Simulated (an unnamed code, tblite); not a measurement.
Cost and result up the ladder for `C[Si](C)(C)C#Cc1ccc(-c2ccc(-c3ccc(-c4ccc(C#C[Si](C)(C)C)o4)o3)o2)o1` (58 atoms). The state is a singlet with charge 0. Geometry: PBE-D4/def2-SVP.

The unnamed code on 2 threads of AMD EPYC 7R13 on a shared host and a share (18 GiB) of an NVIDIA H100 80GB HBM3; xTB runs through tblite. Times are rough, summed over both states, and most runs start from the orbitals of an earlier one. PBE0-D4/def2-TZVP serves as the yardstick here, not as an exact answer. The other state is a doublet.

The xTB rows come from tblite. Single mean-field runs in def2-TZVP are fitted with def2-universal-jkfit.

Raw xTB energies of ions are shifted by several eV.

```json
{"level": "GFN2-xTB", "functions": "164", "vertical IE (eV)": "11.11", "difference from PBE0-D4/def2-TZVP (eV)": "4.88"}
{"level": "GFN1-xTB", "functions": "190", "vertical IE (eV)": "11.89", "difference from PBE0-D4/def2-TZVP (eV)": "5.66"}
{"level": "PBE-D4/def2-TZVP", "functions": "1160", "wall time": "30 s", "vertical IE (eV)": "6.02", "difference from PBE0-D4/def2-TZVP (eV)": "-0.22"}
{"level": "PBE0-D4/def2-TZVP", "functions": "1160", "wall time": "45 s", "vertical IE (eV)": "6.23", "difference from PBE0-D4/def2-TZVP (eV)": "0.00"}
```
